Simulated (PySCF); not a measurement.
C3H9SSi, charge -1, singlet, geometry from GFN2-xTB (a state made from the parent by changing its charge); PBE/STO-3G (PySCF).

The PySCF input:
```python
from pyscf import gto, scf, dft

mol = gto.Mole()
mol.atom = '''
    C    -0.665279    1.391580   -1.267988
    Si   -0.035079   -0.042418   -0.153518
    C     1.438194   -0.769932   -1.151385
    C    -1.401889   -1.382224   -0.333242
    S     0.403258    0.487632    1.764800
    H    -0.888684    1.070315   -2.283944
    H    -1.569740    1.828113   -0.851207
    H     0.077789    2.183302   -1.325810
    H     1.825548   -1.660858   -0.662993
    H     1.165828   -1.040885   -2.170054
    H     2.252854   -0.051777   -1.205239
    H    -1.608149   -1.638924   -1.370955
    H    -2.331421   -1.040098    0.115354
    H    -1.111198   -2.293989    0.182995
'''
mol.basis = 'sto-3g'
mol.charge = -1
mol.spin = 0
mol.verbose = 4
mol.symmetry = True
mol.build()

mf = dft.RKS(mol)
mf.xc = 'pbe'
mf.irrep_nelec = {"A'": 38, 'A"': 20}
mf.kernel()
mf.analyze()
```

Problem. Write the output that PySCF gives for this input, abridged.

Solution. 
```
PySCF version 2.14.0

[INPUT] verbose = 4
[INPUT] num. atoms = 14
[INPUT] num. electrons = 58
[INPUT] charge = -1
[INPUT] spin (= nelec alpha-beta = 2S) = 0
[INPUT] symmetry True subgroup None
[INPUT] Mole.unit = angstrom
[INPUT] Symbol           X                Y                Z      unit          X                Y                Z       unit  Magmom
[...]
nuclear repulsion = 288.126022563764
point group symmetry = C3v, use subgroup Cs
symmetry origin: [1.65765450e-07 9.94592697e-08 1.65765449e-07]
symmetry axis x: [ 0.94560934 -0.29633697 -0.13419159]
symmetry axis y: [0.21509255 0.2600964  0.94132091]
symmetry axis z: [-0.24404544 -0.91898545  0.30968946]
num. orbitals of irrep A' = 28
num. orbitals of irrep A" = 14
number of shells = 28
number of NR pGTOs = 126
number of NR cGTOs = 42
basis = sto-3g
ecp = {}

******** <class 'pyscf.dft.rks_symm.SymAdaptedRKS'> ********
method = SymAdaptedRKS
initial guess = minao
damping factor = 0
level_shift factor = 0
DIIS = <class 'pyscf.scf.diis.CDIIS'>
diis_start_cycle = 1
diis_space = 8
diis_damp = 0
SCF conv_tol = 1e-09
SCF conv_tol_grad = None
SCF max_cycles = 50
direct_scf = True
direct_scf_tol = 1e-13
XC library pyscf.dft.libxc version 7.1.2
    S. Lehtola, C. Steigemann, M. J. T. Oliveira, and M. A. L. Marques,  SoftwareX 7, 1–5 (2018)
XC functionals = pbe
    J. P. Perdew, K. Burke, and M. Ernzerhof,  Phys. Rev. Lett. 77, 3865 (1996)
    J. P. Perdew, K. Burke, and M. Ernzerhof,  Phys. Rev. Lett. 78, 1396 (1997)
    J. P. Perdew, K. Burke, and M. Ernzerhof,  Phys. Rev. Lett. 77, 3865 (1996)
    J. P. Perdew, K. Burke, and M. Ernzerhof,  Phys. Rev. Lett. 78, 1396 (1997)
radial grids:
    Treutler-Ahlrichs [JCP 102, 346 (1995); DOI:10.1063/1.469408] (M4) radial grids

becke partition: Becke, JCP 88, 2547 (1988); DOI:10.1063/1.454033
pruning grids: <function nwchem_prune>
grids dens level: 3
symmetrized grids: True
atomic radii adjust function: <function treutler_atomic_radii_adjust>
small_rho_cutoff = 0
Freeze 58 electrons in irreps ["A'", 'A"']
    0 free electrons in irreps
Set gradient conv threshold to 3.16228e-05
Initial guess from minao.
tot grids = 168688
init E= -797.406165188257
HOMO (A") = 0.147029643021795  LUMO (A') = -0.257484765675408  gap/eV = -11.00740

WARN: A' LUMO -0.257484765675408 < system HOMO 0.147029643021795

WARN: A" HOMO 0.147029643021795 > system LUMO -0.257484765675408

cycle= 1 E= -796.556849450218  delta_E= 0.849  |g|= 0.786  |ddm|= 5.99
HOMO (A") = 0.718009548831032  LUMO (A') = 0.247589810842416  gap/eV = -12.80077

WARN: A' LUMO 0.247589810842416 < system HOMO 0.718009548831032

WARN: A" HOMO 0.718009548831032 > system LUMO 0.247589810842416

cycle= 2 E= -795.468450629749  delta_E= 1.09  |g|= 1.59  |ddm|= 6.05
HOMO (A") = 0.562591416320095  LUMO (A') = 0.118301850097038  gap/eV = -12.08973

WARN: A' LUMO 0.118301850097038 < system HOMO 0.562591416320095

WARN: A" HOMO 0.562591416320095 > system LUMO 0.118301850097038

cycle= 3 E= -796.469071288347  delta_E=   -1  |g|= 0.798  |ddm|= 5.66
HOMO (A") = 0.561163918378485  LUMO (A') = 0.129087325980472  gap/eV = -11.75740

WARN: A' LUMO 0.129087325980472 < system HOMO 0.561163918378485

WARN: A" HOMO 0.561163918378485 > system LUMO 0.129087325980472

cycle= 4 E= -796.675288515418  delta_E= -0.206  |g|= 0.491  |ddm|= 3.34
HOMO (A") = 0.568023024020309  LUMO (A') = 0.0868570285487859  gap/eV = -13.09319

WARN: A' LUMO 0.0868570285487859 < system HOMO 0.568023024020309

WARN: A" HOMO 0.568023024020309 > system LUMO 0.0868570285487859

cycle= 5 E= -796.84173463846  delta_E= -0.166  |g|= 0.13  |ddm|= 1.41
HOMO (A") = 0.569295811156681  LUMO (A') = 0.0964777324424955  gap/eV = -12.86604

WARN: A' LUMO 0.0964777324424955 < system HOMO 0.569295811156681

WARN: A" HOMO 0.569295811156681 > system LUMO 0.0964777324424955

cycle= 6 E= -796.839622415248  delta_E= 0.00211  |g|= 0.123  |ddm|= 0.653
HOMO (A") = 0.566691989405353  LUMO (A') = 0.0873752464562902  gap/eV = -13.04287

[...]
HOMO (A") = 0.565755111602174  LUMO (A') = 0.0873664486382341  gap/eV = -13.01762

WARN: A' LUMO 0.0873664486382341 < system HOMO 0.565755111602174

WARN: A" HOMO 0.565755111602174 > system LUMO 0.0873664486382341

cycle= 8 E= -796.850130752718  delta_E= -0.000135  |g|= 0.0297  |ddm|= 0.0975
HOMO (A") = 0.566297667234938  LUMO (A') = 0.087923257628333  gap/eV = -13.01723

WARN: A' LUMO 0.087923257628333 < system HOMO 0.566297667234938

WARN: A" HOMO 0.566297667234938 > system LUMO 0.087923257628333

cycle= 9 E= -796.849802703847  delta_E= 0.000328  |g|= 0.0375  |ddm|= 0.0413
HOMO (A") = 0.566268781818719  LUMO (A') = 0.0878839484707288  gap/eV = -13.01751

WARN: A' LUMO 0.0878839484707288 < system HOMO 0.566268781818719

WARN: A" HOMO 0.566268781818719 > system LUMO 0.0878839484707288

cycle= 10 E= -796.849829860123  delta_E= -2.72e-05  |g|= 0.0369  |ddm|= 0.00253
HOMO (A") = 0.566431833888832  LUMO (A') = 0.0874006692426751  gap/eV = -13.03510

WARN: A' LUMO 0.0874006692426751 < system HOMO 0.566431833888832

WARN: A" HOMO 0.566431833888832 > system LUMO 0.0874006692426751

cycle= 11 E= -796.850457622914  delta_E= -0.000628  |g|= 0.0168  |ddm|= 0.0512
HOMO (A") = 0.566388526084898  LUMO (A') = 0.0869033378686078  gap/eV = -13.04746

WARN: A' LUMO 0.0869033378686078 < system HOMO 0.566388526084898

WARN: A" HOMO 0.566388526084898 > system LUMO 0.0869033378686078

cycle= 12 E= -796.850612712873  delta_E= -0.000155  |g|= 0.0027  |ddm|= 0.0431
HOMO (A") = 0.566314197876097  LUMO (A') = 0.0869089140154407  gap/eV = -13.04528

WARN: A' LUMO 0.0869089140154407 < system HOMO 0.566314197876097

WARN: A" HOMO 0.566314197876097 > system LUMO 0.0869089140154407

cycle= 13 E= -796.850616736644  delta_E= -4.02e-06  |g|= 4.28e-05  |ddm|= 0.00621
HOMO (A") = 0.566317184611457  LUMO (A') = 0.0869102726557005  gap/eV = -13.04533

WARN: A' LUMO 0.0869102726557005 < system HOMO 0.566317184611457

WARN: A" HOMO 0.566317184611457 > system LUMO 0.0869102726557005

cycle= 14 E= -796.850616737653  delta_E= -1.01e-09  |g|= 5.99e-06  |ddm|= 0.000222
HOMO (A") = 0.566317129200252  LUMO (A') = 0.0869104109433884  gap/eV = -13.04532

WARN: A' LUMO 0.0869104109433884 < system HOMO 0.566317129200252

WARN: A" HOMO 0.566317129200252 > system LUMO 0.0869104109433884

cycle= 15 E= -796.850616737678  delta_E= -2.59e-11  |g|= 1.68e-06  |ddm|= 3.66e-05
HOMO (A") = 0.566316965640682  LUMO (A') = 0.0869104034717657  gap/eV = -13.04532

WARN: A' LUMO 0.0869104034717657 < system HOMO 0.566316965640682

WARN: A" HOMO 0.566316965640682 > system LUMO 0.0869104034717657

Extra cycle  E= -796.850616737643  delta_E= 3.59e-11  |g|= 8.51e-06  |ddm|= 3.96e-05
converged SCF energy = -796.850616737643
**** SCF Summaries ****
Total Energy =                        -796.850616737642554
Nuclear Repulsion Energy =             288.126022563764423
One-electron Energy =                -1691.887871814560640
Two-electron Energy =                  606.911232513153777
Two-electron Coulomb Energy =          673.443407936046128
DFT Exchange-Correlation Energy =      -66.532175422892379
HOMO-LUMO gap [eV] =                   -13.045317023699500
Wave-function symmetry = A'
occupancy for each irrep:     A'   A"
                              19   10
**** MO energy ****
[...]
 ** Mulliken pop on meta-lowdin orthogonal AOs  **
 ** Mulliken pop  **
 ** Mulliken atomic charges  **
charge of    0C =     -0.32201
charge of    1Si =      0.11175
charge of    2C =     -0.18203
charge of    3C =     -0.32201
charge of    4S =     -0.04232
charge of    5H =     -0.01646
charge of    6H =     -0.01671
charge of    7H =     -0.03215
charge of    8H =     -0.06711
charge of    9H =      0.02146
charge of   10H =     -0.06711
charge of   11H =     -0.01646
charge of   12H =     -0.01671
charge of   13H =     -0.03215

WARN: System has nonzero charge -1; the dipole moment is origin-dependent.
Location of origin: [0. 0. 0.]

Dipole moment(X, Y, Z, Debye):  0.35488,  0.74352,  2.48600
```
